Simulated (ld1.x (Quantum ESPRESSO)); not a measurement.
## Cr (Z = 24): PAW pseudisation with PBEsol, scalar-relativistic reference atom.

* Element: chromium (Cr)
* Generator: ld1.x (Quantum ESPRESSO) 7.5
* Type: PAW
* Functional: PBEsol
* Relativity: scalar-relativistic
* Frozen core: [Ne]
* Valence charge: 14
* Reference configuration: 3s2 3p6 3d6 4s0 4p0
* Partial waves: 3s (bound): rcut 1.20, rcutus 1.35 bohr; 4s (bound, empty): rcut 1.20, rcutus 1.35 bohr; 3p (bound): rcut 1.35, rcutus 1.80 bohr; 4p (bound, empty): rcut 1.35, rcutus 1.80 bohr; 3d (bound): rcut 0.75, rcutus 1.05 bohr; 3d channel at 1.2 Ry: rcut 0.75, rcutus 1.05 bohr
* Local potential: all-electron potential smoothed inside 0.90 bohr (lloc = -2)
* Core correction: Bessel-smoothed model core, default radius (core density twice the valence density)
* Augmentation charge: PSQ, inside the norm-conserving radii

All-electron outer shells of the reference configuration (PBEsol, scalar-relativistic, ld1.x):

```
shell  level (eV)  outermost node (bohr)  outermost maximum (bohr)
   2s     -663.90                   0.09                      0.24
   2p     -557.88                      –                      0.20
   3s      -71.51                   0.36                      0.78
   3p      -43.17                   0.33                      0.80
   4s       -3.53                   1.13                      2.85
   3d       -1.31                      –                      0.85
   4p       -0.79                   1.26                      4.25
```

Problem. Is the overlap operator S = 1 + Σ q|β⟩⟨β| positive definite (Bessel basis up to 400 Ry)?

Solution. No: its lowest eigenvalue is -1.410, in the p channel, so the generalised eigenproblem breaks down once the basis is large enough.

Test run stopped at test 1 of 7 (negative rho).

The ghost test of this file was not conclusive. Its overlap operator is not positive definite in a basis up to 400 Ry (lowest eigenvalue p -1.41), so the file is unfit for use: the generalised eigenproblem breaks down once the basis is large enough, and its test numbers describe a broken file.

Time and hardware: the run behind this took 1 s (wall time) on one thread (processor not recorded).
